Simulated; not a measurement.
## Energy profile

The step: CH₆BN ([BH2][NH][CH3]) + H₂O → CH₅N ([CH3][NH2]) + BH₃O ([BH2][OH]) (still joined by a long B–N bond); bonds formed: B1–O7, N2–H6; bonds broken: H6–O7; bonds weakened to dative contacts: B1–N2 (atoms numbered as in the saddle structure below).

```tsv
atom	x (Å)	y (Å)	z (Å)
B1	-0.1120	1.1628	-0.1106
N2	0.0129	-0.1919	0.6358
C3	-0.6610	-1.3728	0.1234
H4	-0.3576	2.1033	0.5958
H5	-0.7122	1.0828	-1.1546
H6	1.2634	0.1933	0.1227
O7	1.4901	1.1709	-0.4194
H8	-0.0878	-0.1197	1.6390
H9	-0.4672	-1.4628	-0.9470
H10	-0.2938	-2.2790	0.6124
H11	-1.7469	-1.3238	0.2568
H12	1.6722	1.0370	-1.3540
```

Electronic energies by CCSD(T) at an estimated basis limit (MP2 extrapolated from triple and quadruple zeta, plus CCSD(T) − MP2 in triple zeta), on PBE0-D4/def2-TZVP structures; CH₈BNO, closed shell; no counterpoise correction. Basis: def2-TZVPP and def2-QZVPP; cores frozen in the correlated methods. Extrapolation: Hartree–Fock as exp(−7.88 √X), correlation as X^−2.97.

(1) Give the profile in eV, counted from the separated reactants. (An estimate is asked for; the value comes from the calculation.)

The T1 diagnostic stays at or below 0.014.

Answers

(1) Computed:
```csv
point,eV
"separated: CH₆BN (linked as [BH2][NH][CH3]; B1, N2, C3, H4, H5, H8, H9, H10, H11; singlet) + H₂O (H6, O7, H12; singlet)",0.000
start structure,-0.147
saddle,0.644
end structure,-0.570
"separated: BH₃O (linked as [BH2][OH]; B1, H4, H5, O7, H12; singlet) + CH₅N (linked as [CH3][NH2]; N2, C3, H6, H8, H9, H10, H11; singlet)",0.183
```

The step is the kind of ligand exchange by which a precursor binds to a hydroxyl group, or is hydrolysed, in atomic layer deposition of oxides.

For scale, one of the runs: CCSD(T)/def2-TZVPP, 236 basis functions, launched by `dft run in.yaml --threads 4 --pin off --events-out ev --progress --plain --max-ram 9574MiB`. Time: 110 s of wall clock on 4 CPU threads of an Intel Xeon; the host was shared. Peak host memory: 4.6 GiB.
